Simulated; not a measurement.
C2H10O5Si2Zr⁻, that is (OMe)2Zr(OSiH2)2O with one electron more. Charge -1, multiplicity 2. Geometry PBE-D4/def2-SVP, that of the neutral singlet; atoms count from 1.

```xyz
20

Zr   -0.1073    0.1390   -0.3536
O    -0.8852   -0.9959   -1.7151
C    -1.4451   -1.8166   -2.6935
O     0.0800    1.9852   -0.9048
C     0.2056    3.3125   -1.3137
O     1.6152   -0.5957    0.2907
Si    2.1455   -1.1775    1.7691
O     0.8893   -1.0784    2.8782
Si   -0.7077   -0.5613    2.8812
O    -1.1034   -0.0034    1.3521
H    -0.9558   -2.8176   -2.7042
H    -1.3310   -1.3705   -3.7085
H    -2.5333   -1.9730   -2.5111
H    -0.4455    3.9819   -0.7068
H     1.2547    3.6682   -1.2004
H    -0.0824    3.4354   -2.3828
H     2.5509   -2.6158    1.6346
H     3.2885   -0.3420    2.2656
H    -0.8478    0.5488    3.8807
H    -1.5853   -1.7233    3.2425
```

In the def2 sets Zr takes a core potential; there is no spin–orbit coupling. The highest occupied level of the charge -1 doublet lies above zero (up to 1.85 eV). By energy differences it is unbound by 0.67 eV (vertical, against the charge 0 singlet, at PBE0-D4/def2-TZVP) and held by the finite basis.

(1) Estimate the Mulliken populations from the PBE0/def2-TZVP orbitals of the program.

(2) Where does the spin sit?

(3) And the Mayer bond orders between heavy atoms (over 0.3)?

Answers

(1) 
```json
{"atom": "Zr1", "charge (e)": "0.89", "spin (α − β)": "0.96", "d electrons": "1.84"}
{"atom": "O2", "charge (e)": "-0.57", "spin (α − β)": "0.01", "d electrons": "–"}
{"atom": "C3", "charge (e)": "-0.07", "spin (α − β)": "-0.12", "d electrons": "–"}
{"atom": "O4", "charge (e)": "-0.57", "spin (α − β)": "0.01", "d electrons": "–"}
{"atom": "C5", "charge (e)": "-0.07", "spin (α − β)": "-0.12", "d electrons": "–"}
{"atom": "O6", "charge (e)": "-0.60", "spin (α − β)": "-0.01", "d electrons": "–"}
{"atom": "Si7", "charge (e)": "0.46", "spin (α − β)": "0.05", "d electrons": "–"}
{"atom": "O8", "charge (e)": "-0.42", "spin (α − β)": "0.00", "d electrons": "–"}
{"atom": "Si9", "charge (e)": "0.47", "spin (α − β)": "0.05", "d electrons": "–"}
{"atom": "O10", "charge (e)": "-0.60", "spin (α − β)": "-0.01", "d electrons": "–"}
{"atom": "H11", "charge (e)": "0.07", "spin (α − β)": "0.02", "d electrons": "–"}
{"atom": "H12", "charge (e)": "0.08", "spin (α − β)": "0.03", "d electrons": "–"}
{"atom": "H13", "charge (e)": "0.07", "spin (α − β)": "0.03", "d electrons": "–"}
{"atom": "H14", "charge (e)": "0.07", "spin (α − β)": "0.03", "d electrons": "–"}
{"atom": "H15", "charge (e)": "0.07", "spin (α − β)": "0.03", "d electrons": "–"}
{"atom": "H16", "charge (e)": "0.08", "spin (α − β)": "0.03", "d electrons": "–"}
{"atom": "H17", "charge (e)": "-0.09", "spin (α − β)": "0.00", "d electrons": "–"}
{"atom": "H18", "charge (e)": "-0.09", "spin (α − β)": "0.00", "d electrons": "–"}
{"atom": "H19", "charge (e)": "-0.09", "spin (α − β)": "0.00", "d electrons": "–"}
{"atom": "H20", "charge (e)": "-0.09", "spin (α − β)": "0.00", "d electrons": "–"}
```
Mulliken values depend strongly on the basis.

(2) Summed by element: Zr 0.96, O -0.01, C -0.24, Si 0.11, H 0.18, of 1 unpaired in all. Largest on single atoms: Zr1 0.96, C3 -0.12, C5 -0.12.

(3) Zr1–O2 0.94 (1.94 Å); Zr1–O4 0.94 (1.94 Å); Zr1–O6 0.77 (1.98 Å); Zr1–O10 0.77 (1.98 Å); O2–C3 1.01 (1.39 Å); O4–C5 1.01 (1.39 Å); O6–Si7 1.28 (1.67 Å); Si7–O8 1.13 (1.68 Å); O8–Si9 1.12 (1.68 Å); Si9–O10 1.28 (1.68 Å).
